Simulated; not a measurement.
Reaction (ligand exchange at the Si–C bond): `CC#C[SiH2]Cl` + `N[SiH2][SiH3]` → `[SiH3][SiH2]N[SiH2]Cl` + `C#CC`

Computed with an electronic-structure code on PBE0-D4/def2-TZVP structures; ΔE is electronic, products minus reactants. CCSD(T)/CBS is the MP2 limit (def2-TZVPP, def2-QZVPP) plus CCSD(T) − MP2 in def2-TZVPP, frozen cores. This one scheme is used for every species. DFT in def2-TZVPP. B3LYP here is the variant with VWN-RPA as its local correlation; programs differ in this. One conformer a species, not always the lowest.

(1) Is it downhill or uphill in electronic energy at CCSD(T)/CBS, and by how much? (Best estimate.)

(2) What do these levels give: PBE0-D4, B3LYP-D4, HF/def2-TZVPP, MP2/def2-TZVPP, SCS-MP2/def2-TZVPP, CCSD/CBS(def2)? (Estimate.)

Largest T1 diagnostic among the species: 0.011.

Answers

(1) The calculation gave: Downhill: ΔE = -7.8 kcal/mol.

(2) The program gave: PBE0-D4 -6.8, B3LYP-D4 -7.5, HF/def2-TZVPP -6.4, MP2/def2-TZVPP -7.2, SCS-MP2/def2-TZVPP -7.0, CCSD/CBS(def2) -7.8 kcal/mol.

The D4 term adds −2.6 kcal/mol with B3LYP and −1.5 kcal/mol with PBE0; it sums over pairs of atoms, weighted by their polarisabilities, and B3LYP, whose exchange is more repulsive, gets the larger term. From PBE to PBE0 (25 % exact exchange), in def2-TZVPP and without D4, ΔE moves by −0.9 kcal/mol. In def2-TZVPP, CCSD(T) changes the Hartree–Fock value by −1.2 kcal/mol (the triples alone add +0.0 kcal/mol) and MP2 changes it by −0.9 kcal/mol.

Wall-clock times of runs on species here (7 to 13 atoms): PBE0-D4/def2-TZVPP single point (4 runs), 0.75 to 8 s each on 2 to 4 threads; PBE0-D4/def2-TZVP vibrational analysis (2 runs), 21 s to 6.3 min each on 4 threads. The processor was Arm Neoverse V1 (where recorded). Some hosts were shared, so the times are rough. The program was a development build.
